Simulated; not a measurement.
Program: an electronic-structure code. Geometries: PBE0-D4/def2-TZVP. ΔE: electronic, gas phase. CBS: MP2 limit from def2 TZ/QZ plus the TZ coupled-cluster correction, frozen cores. Elements past krypton have def2 core potentials. For Sb outer-core shells are correlated without core-valence functions, which leaves a few kJ/mol of doubt a bond. One conformer a species, not always the lowest.

`CB(Cl)B[SiH3]` + `[CH3][SbH][OH]` → `[OH][SbH][CH2][SiH3]` + `BB(C)Cl`  (formal exchange of groups at the Si–B bond)

| species | CCSD(T)/CBS(def2) energy (Eh) |
| --- | --- |
| `CB(Cl)B[SiH3]` | -840.71553 |
| `[CH3][SbH][OH]` | -356.25469 |
| `[OH][SbH][CH2][SiH3]` | -646.53718 |
| `BB(C)Cl` | -550.43734 |

(1) Work out ΔE.

Largest T1 diagnostic among the species: 0.014.

Answers

(1) ΔE = (-646.53718) + (-550.43734) − (-840.71553) − (-356.25469) = -0.00430 Eh = -11.3 kJ/mol.

From PBE to PBE0 (25 % exact exchange), in def2-TZVPP and without D4, ΔE moves by −5.2 kJ/mol. The D4 term adds −4.8 kJ/mol with B3LYP and −2.3 kJ/mol with PBE0; it sums over pairs of atoms, weighted by their polarisabilities, and B3LYP, whose exchange is more repulsive, gets the larger term.

B3LYP here is the variant with VWN-RPA as its local correlation; programs differ in this.

Wall times of runs on species here (8 to 12 atoms): PBE0-D4/def2-TZVPP single point (4 runs), 2.6 to 3.9 s each; PBE0-D4/def2-TZVP vibrational analysis (3 runs), 84 s to 2.9 min each. They ran on 2 to 4 threads of various Arm Neoverse and Intel Xeon processors. The hosts were shared, and the program was a development build.
